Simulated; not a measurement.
Born–Oppenheimer molecular dynamics of CH$_{5}$AlF$_{2}$ (9 atoms, charge 0, multiplicity 1). It starts at the highest image of a converged band. Of that band: Neighbouring images differ by up to 1.3 eV, so the band resolves the path poorly. A vibrational analysis at the climbing image gives one clearly imaginary mode, 927i cm⁻¹, and a faint second one (28i cm⁻¹) that may be numerical noise or a soft torsion: probably a first-order saddle point.

Computed with RKS BHLYP-D4/def2-SVPD.

```json
{
 "ensemble": "NVE (velocity Verlet)",
 "time step": "0.5 fs",
 "steps asked": "200",
 "starting velocities drawn for": "300 K",
 "seed": "7050"
}
```

First frame:

```xyz
9
Properties=species:S:1:pos:R:3
Al -0.024 -0.408 -0.121
F -0.005 -0.011 1.752
F 1.433 0.111 -0.739
C -1.712 -0.028 -0.970
H -2.464 -0.784 -0.730
H -2.109 0.939 -0.646
H -1.613 0.012 -2.058
H 0.179 -1.856 0.732
H 0.127 -1.059 1.602
```

(1) What does the run give?

(2) What happens to the structure?

(3) How do temperature and energy run in time?

## Answers

(1) The run went to its last step.

```json
{"steps done": "200", "time covered": "100 fs", "mean temperature over the second half": "1230 K", "spread of the potential energy over the second half": "16.5 meV per atom", "mean potential energy of the second half above the start": "-93.5 meV per atom"}
```

The conserved energy stayed within 0.16 meV per atom of its start (net change 0.03 meV per atom), so the integration is sound. The kinetic energy rose, since the run started high on the potential surface and went downhill. It ends in pieces (CH3AlF2 + H2), so much of that is their flight and rotation, not heat. A run of 0.1 ps of so small a system gives no equilibrium averages. The orbitals stay closed-shell, which can raise the energy where a bond breaks towards radicals; this wasn't checked here.

(2) Between its relaxed ends the band would form Al1–H8, F2–H9 and break H8–H9. These pairs go: Al1–H8 1.69 → 7.67 Å, F2–H9 1.07 → 8.73 Å, H8–H9 1.18 → 0.78 Å. In the last frame they stand as before the step (other bonds may differ from the relaxed reactants and products). Also parted: Al1–H9 1.85 → 8.21 Å. It ends as CH3AlF2 + H2. Pairs count as bonded within 1.25 times the sum of covalent radii (0.12 Å more for H–H). This is one draw of velocities; another would differ in detail.

(3) 
```csv
time (fs),T (K),potential energy less start (eV),conserved less start (meV/atom)
0,300,0.000,0.00
8,215,0.078,0.15
16,982,-0.617,0.02
24,1531,-1.114,0.01
32,1004,-0.637,0.07
40,1603,-1.178,0.03
48,1231,-0.841,0.09
56,1364,-0.962,0.08
64,1488,-1.075,0.05
72,1086,-0.710,0.09
80,1346,-0.946,0.02
88,1129,-0.750,0.01
96,956,-0.592,0.12
```

Run time: 6.8 min on 4 threads of Intel(R) Xeon(R) Platinum 8259CL CPU @ 2.50GHz (Skylake/Cascade Lake), on a shared host, peak memory 0.33 GiB.
